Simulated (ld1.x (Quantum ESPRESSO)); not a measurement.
Values are calculated unless marked as measured or tabulated.
Hardness and transferability of assorted potentials

Generated with ld1.x 7.5 (TM, RRKJ, ultrasoft, PAW), atompaw 4.2 or ONCVPSP 4.0.1. The cutoff is in Ry: for ld1.x and atompaw files where the sum of valence levels is converged to 10 mRy in a Bessel basis, for ONCV files where the hardest occupied wave has 1 mHa per electron of residual kinetic energy. The error is the largest all-electron minus pseudo excitation energy over each file’s own test configurations (ionisations up to +4, promotions, holes and added fractions of an electron), all of which were solved. The labels leave out finer settings (local radius, basis sizes, second energies), which also bear on the numbers. Spin-polarised tests are not counted. The rows are a selection from randomly drawn settings: files with unsolved tests, undetermined cutoffs or missed reference levels are left out.

A true bound ghost makes a file unfit for plane-wave use even where its test errors are small: the radial tests pick states by their node count and pass the ghost by.

| element | potential | cutoff (Ry) | largest error (meV) | bound ghosts |
| --- | --- | --- | --- | --- |
| C | TM, LDA (PZ), scalar-relativistic, rc 0.90/2.35/1.75 (spd), local p, core correction yes, reference 2s1 2p3 | 30 | +1377 | none |
| O | RRKJ, LDA (PZ), non-relativistic, rc 0.75/1.30 (sp), local s, core correction yes, reference 2s2 2p3 | 80 | +1383 | none |
| I | TM, PBE, fully relativistic, rc 1.70/1.65 (sp), local s, core correction no, reference 5s1 5p6 | 40 | -81 | none |
| Pb | TM, Wu–Cohen, scalar-relativistic, rc 1.95/2.05/1.40 (spd), local d, core correction yes, reference 5d10 6s2 6p0 | 55 | -76 | s, p |
| Po | TM, LDA (PZ), scalar-relativistic, rc 1.50/2.05 (sp), local s, core correction yes, reference 6s1 6p5 | 45 | -274 | none |

Task: Fill in the row for Si: ultrasoft, PBE, non-relativistic, rc 2.00/1.70 (sp), local smoothed, core correction yes, reference 3s2 3p2.

Result: cutoff 6 Ry, largest error -1.5 meV, bound ghosts: none.

Run times: 6 timed runs behind this took 0.69 to 2.6 s of wall time each (median 1.1 s), on one thread (processor not recorded).
